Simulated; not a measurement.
Reactions of ClFH4SSi2 (`F[SiH2]S[SiH2]Cl`).

Isolated molecules relaxed with PBE0-D4/def2-TZVP; ΔE leaves out vibrations. CBS: MP2 limit from def2 TZ/QZ plus the TZ coupled-cluster correction, frozen cores. This one scheme is used for every species. DFT in def2-TZVPP. def2 core potentials past Kr. For Br, Sb outer-core shells are correlated without core-valence functions, which leaves a few kJ/mol of doubt a bond. Scalar relativity is left out up to krypton. One conformer a species, not always the lowest.

```
                                                                             reaction  PBE-D4 (kJ/mol)  CCSD(T)/CBS(def2) (kJ/mol)
                      `F[SiH2]S[SiH2]Cl` + `BC(=C)S` → `BC(=C)S[SiH2]F` + `S[SiH2]Cl`               10                          10
           `F[SiH2]S[SiH2]Cl` + `[SiH3][SbH2]` → `F[SiH2]S[SiH3]` + `[SiH3][SbH][Cl]`               37                          39
          `F[SiH2]S[SiH2]Cl` + `N[SiH2][SiH3]` → `F[SiH2]N[SiH2][SiH3]` + `S[SiH2]Cl`               -3                         -12
       `F[SiH2]S[SiH2]Cl` + `C1[SiH2][SiH2]1` → `F[SiH2][SiH]1C[SiH2]1` + `S[SiH2]Cl`               52                          64
                            `F[SiH2]S[SiH2]Cl` + `FCCl` → `F[SiH2]Cl` + `FCS[SiH2]Cl`              -39                         -45
               `F[SiH2]S[SiH2]Cl` + `FC[SiH2]Br` → `F[SiH](F)S[SiH2]Cl` + `C[SiH2]Br`             -252                        -271
     `F[SiH2]S[SiH2]Cl` + `C=C[SiH2]B(O)Cl` → `C=C[SiH](F)S[SiH2]Cl` + `OB([SiH3])Cl`              -22                         -21
`F[SiH2]S[SiH2]Cl` + `CO[SiH2]S[SiH](F)F` → `F[SiH](F)S[SiH2]Cl` + `CO[SiH2]S[SiH2]F`                4                           5
                        `F[SiH2]S[SiH2]Cl` + `SC1CO1` → `F[SiH2]C1CO1` + `SS[SiH2]Cl`               71                          73
                  `F[SiH2]S[SiH2]Cl` + `NCO[SiH3]` → `NCO[SiH2]Cl` + `F[SiH2]S[SiH3]`              -13                         -14
```

Largest T1 diagnostic: 0.014, for `[SiH3][SbH2]`.

Wall times of runs on species here (5 to 13 atoms): PBE-D4/def2-TZVPP single point (27 runs), 0.7 to 6 s each on 2 to 4 threads, plus one NVIDIA H100 GPU for 3 of the runs; PBE0-D4/def2-TZVP vibrational analysis (16 runs), 9.5 s to 8.5 min each on 2 to 4 threads. They ran on various AMD EPYC, Arm Neoverse and Intel Xeon processors (where recorded). Some hosts and some GPUs were shared with other jobs. The program was a development build.
